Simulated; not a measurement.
Results of a calculation; reference values are marked as such.
Species: Th16+. Configuration: [Xe] 4f14 5d6 (the NIST ground configuration). Level of theory: Dirac Kohn-Sham, LB94 model potential, spin-unpolarised, spherical densities, finite nucleus; open shells fill j = l - 1/2 first; Fermi nuclear charge, rms radius 5.7848 fm (a radial shooting solver on a logarithmic mesh with Libxc functionals).

Normalised radial functions P(r) = r R(r) (large component), r in bohr:

| r | 5d3/2 | 5d5/2 |
|---|---|---|
| 0.002148 | 0.0004 | 0.0001 |
| 0.002442 | 0.0005 | 0.0002 |
| 0.002797 | 0.0007 | 0.0003 |
| 0.003205 | 0.0009 | 0.0004 |
| 0.003672 | 0.0012 | 0.0006 |
| 0.004207 | 0.0017 | 0.0009 |
| 0.004819 | 0.0023 | 0.0013 |
| 0.005521 | 0.0032 | 0.0018 |
| 0.006275 | 0.0044 | 0.0026 |
| 0.00719 | 0.0060 | 0.0038 |
| 0.008237 | 0.0083 | 0.0054 |
| 0.009437 | 0.0115 | 0.0078 |
| 0.01081 | 0.0158 | 0.0112 |
| 0.01239 | 0.0218 | 0.0159 |
| 0.01419 | 0.0298 | 0.0225 |
| 0.01613 | 0.0399 | 0.0309 |
| 0.01848 | 0.0540 | 0.0429 |
| 0.02117 | 0.0725 | 0.0591 |
| 0.02426 | 0.0965 | 0.0804 |
| 0.02779 | 0.1270 | 0.1080 |
| 0.03184 | 0.1649 | 0.1430 |
| 0.03648 | 0.2106 | 0.1860 |
| 0.04146 | 0.2605 | 0.2339 |
| 0.0475 | 0.3195 | 0.2916 |
| 0.05441 | 0.3812 | 0.3537 |
| 0.06234 | 0.4400 | 0.4152 |
| 0.07142 | 0.4877 | 0.4682 |
| 0.08183 | 0.5133 | 0.5025 |
| 0.09375 | 0.5044 | 0.5054 |
| 0.1066 | 0.4535 | 0.4681 |
| 0.1221 | 0.3458 | 0.3759 |
| 0.1399 | 0.1807 | 0.2254 |
| 0.1602 | -0.0326 | 0.0227 |
| 0.1836 | -0.2710 | -0.2120 |
| 0.2103 | -0.4975 | -0.4443 |
| 0.241 | -0.6663 | -0.6296 |
| 0.2739 | -0.7322 | -0.7195 |
| 0.3138 | -0.6717 | -0.6901 |
| 0.3595 | -0.4665 | -0.5161 |
| 0.4118 | -0.1356 | -0.2102 |
| 0.4718 | 0.2715 | 0.1839 |
| 0.5406 | 0.6832 | 0.5980 |
| 0.6193 | 1.0239 | 0.9558 |
| 0.7039 | 1.2260 | 1.1837 |
| 0.8064 | 1.2862 | 1.2746 |
| 0.9239 | 1.1925 | 1.2079 |
| 1.059 | 0.9834 | 1.0163 |
| 1.213 | 0.7189 | 0.7576 |
| 1.389 | 0.4615 | 0.4959 |
| 1.592 | 0.2565 | 0.2813 |
| 1.809 | 0.1274 | 0.1425 |
| 2.073 | 0.0508 | 0.0581 |
| 2.375 | 0.0165 | 0.0193 |
| 2.721 | 0.0042 | 0.0051 |

5d3/2: eigenvalue -372.93 eV, 2 radial nodes at r = 0.157, 0.432 bohr, <r> = 0.844 bohr, 90 % of the charge inside 1.21 bohr. 5d5/2: eigenvalue -364.54 eV, 2 radial nodes at r = 0.162, 0.444 bohr, <r> = 0.864 bohr, 90 % of the charge inside 1.23 bohr.

Time and hardware: the calculation behind this took 0.16 s (wall time) on one thread (processor not recorded).
